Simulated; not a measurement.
Computed with an electronic-structure code on PBE0-D4/def2-TZVP structures; ΔE is electronic, products minus reactants. CCSD(T)/CBS is the MP2 limit (def2-TZVPP, def2-QZVPP) plus CCSD(T) − MP2 in def2-TZVPP, frozen cores. DFT in def2-TZVPP. B3LYP here is the variant with VWN-RPA as its local correlation; programs differ in this. Elements past krypton have def2 core potentials. For I outer-core shells are correlated without core-valence functions, which leaves a few kJ/mol of doubt a bond. Each species was taken in one conformer, which may not be the lowest.

Reaction (redistribution): `B[O][AlH][OH]` + `C[SiH](C)I` → `[OH][AlH][I]` + `BO[SiH](C)C`

```
             level  ΔE (kJ/mol)  difference from CCSD(T)/CBS
            PBE-D4        -13.9                          2.3
         r2SCAN-D4        -17.3                         -1.1
           PBE0-D4        -16.3                         -0.1
          B3LYP-D4        -14.5                          1.7
           ωB97X-V        -17.7                         -1.5
           ωB97M-V        -17.6                         -1.4
            B2PLYP        -15.5                          0.7
               PBE        -13.9                          2.3
            r2SCAN        -17.1                         -0.9
              PBE0        -16.4                         -0.2
             B3LYP        -14.9                          1.3
     HF/def2-TZVPP        -23.8                         -7.6
    MP2/def2-TZVPP        -14.7                          1.5
SCS-MP2/def2-TZVPP        -15.9                          0.3
   CCSD/def2-TZVPP        -18.9                         -2.7
CCSD(T)/def2-TZVPP        -18.5                         -2.3
     HF/def2-QZVPP        -23.3                         -7.1
    MP2/def2-QZVPP        -13.2                          3.0
SCS-MP2/def2-QZVPP        -14.5                          1.7
      HF/CBS(def2)        -23.2                         -7.0
     MP2/CBS(def2)        -12.4                          3.8
    CCSD/CBS(def2)        -16.6                         -0.4
       CCSD(T)/CBS        -16.2                            0
```

Largest T1 diagnostic among the species: 0.014.

In def2-TZVPP, CCSD(T) changes the Hartree–Fock value by +5.3 kJ/mol (the triples alone add +0.4 kJ/mol) and MP2 changes it by +9.1 kJ/mol.

CCSD(T)/CBS has its own doubt, a few kJ/mol and more with outer-core shells, so smaller differences from it don't rank the levels.

Wall-clock times of runs on species here (5 to 14 atoms): PBE-D4/def2-TZVPP single point (4 runs), 1.5 to 3.2 s each; B3LYP-D4/def2-TZVPP single point (4 runs), 2.2 to 6 s each; wB97X-V/def2-TZVPP single point (4 runs), 4 to 10 s each; wB97M-V/def2-TZVPP single point (4 runs), 5 to 15 s each; PBE0-D4/def2-TZVP relaxation (4 runs), 11 to 30 s each; PBE0-D4/def2-TZVP vibrational analysis (3 runs), 38 s to 2.9 min each. They ran on 2 to 4 threads of various Arm Neoverse and Intel Xeon processors. The hosts were shared, so the times are rough. The program was a development build.
